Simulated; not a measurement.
Saddle point of C₂H₇BClN, closed shell (C₂H₇BClN ([CH3][NH][B]([CH3])[Cl]) → CH₃BClN ([CH3][N][B][Cl]) + CH₄; bonds formed: C2–H5; bonds broken: B1–C2, N3–H5), PBE0-D4/def2-TZVP structure:

```xyz
12
angstrom
B 0.6469 -0.1218 -0.0767
C 0.8943 1.6616 -0.3888
N -0.6338 -0.3662 0.1504
C -1.3594 -1.5636 0.4423
H -0.1627 1.0220 -0.1325
Cl 2.2007 -0.9580 -0.1778
H 1.6119 1.8863 0.3964
H 0.1752 2.4947 -0.4124
H 1.3504 1.6105 -1.3745
H -0.7202 -2.4550 0.4701
H -2.1398 -1.7311 -0.3070
H -1.8634 -1.4794 1.4105
```

Energies are electronic, without zero-point energy. Barriers and step energies count from the start structure reached by relaxing down the imaginary mode; all methods use the PBE0-D4 structures, on which another method's saddle can fall below an end. Basis: def2-TZVPP, with def2-QZVPP for the basis limit; cores frozen in the correlated methods. B3LYP uses VWN-RPA correlation. Extrapolation: Hartree–Fock as exp(−7.88 √X), correlation as X^−2.97.

```csv
method,barrier (kcal/mol),step energy (kcal/mol)
SPW92,72.93,45.26
PBE-D4,74.93,37.54
BLYP-D4,77.91,32.58
r2SCAN-D4,?,39.48
B97M-V,83.06,38.22
PBE0-D4,?,41.21
B3LYP-D4,82.58,35.97
r2SCAN0-D4,83.43,42.02
BHLYP-D4,89.64,39.86
CAM-B3LYP-D4,85.07,38.43
wB97X-V,85.19,41.18
wB97M-V,83.57,39.76
B2PLYP,82.83,35.41
PBE-QIDH,?,41.87
RPA on PBE,83.38,36.98
HF,99.54,37.66
MP2,81.56,37.46
CCSD,87.23,38.72
CCSD(T),84.05,38.22
```

(1) Fill in the withheld barriers. (Judge from chemistry; the value comes from the calculation.)

T1 diagnostic: at most 0.013.

Results:

(1) The calculation gives: PBE-QIDH 83.96; PBE0-D4 80.95; r2SCAN-D4 79.41 kcal/mol. Each is the energy of the saddle less that of the start structure, by the same method.

For comparison, the barrier by CCSD(T) at an estimated basis limit (MP2 extrapolated from triple and quadruple zeta, plus CCSD(T) − MP2 in triple zeta) is 83.91 kcal/mol.

Labels in which every atom is bracketed show which atoms are joined, not bond orders.

For scale, one of the runs: CCSD(T)/def2-TZVPP, 264 basis functions, launched by `dft run in.yaml --threads 8 --pin off --events-out ev --progress --plain --max-ram 19148MiB`. The run took 45 s on 8 CPU threads of an Intel Xeon Platinum 8488C (shared host), with 6.6 GiB of host memory at its peak.
